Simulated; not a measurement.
Someone proposes this structure and relaxes it. TiF(OH)3, start shape: square pyramidal with the centre at the apex.

```xyz
8

Ti     0.2734     0.0929     1.0181
F      2.2934     0.0929     0.0761
O      0.2734     2.1966     0.0371
H      0.2734     2.1966    -0.9329
O     -1.8303     0.0929     0.0371
H     -1.8303     0.0929    -0.9329
O      0.2734    -2.0109     0.0371
H      0.2734    -2.7539     0.6606
```
Charge 0, spin multiplicity 1.

Method: PBE0/def2-TZVP, restricted as run.

After 23 energy evaluations the energy has fallen by 227.5 kcal/mol and the intended bonds are there, in a shape that is tetrahedral. The end point (C1): minimum.

Final distances Ti1–F2 1.769 Å, Ti1–O3 1.789 Å, Ti1–O5 1.789 Å, Ti1–O7 1.793 Å; angles at Ti1 108, 109, 109, 109, 110, 111°.

Another start of this set ends 0.59 kcal/mol lower at this level (tetrahedral; that end against this one: another conformation, F–Ti–O–H torsions 117° against 17/102/125°; C3). Bonds are judged by distance (1.2 times the sum of covalent radii, 1.32 for bridging hydrogen, 1.5 where pieces are held stiffly; atoms across a flat four-ring of two O, N, S or halogen bridges, and doubly bridged s-block atoms, are not joined).
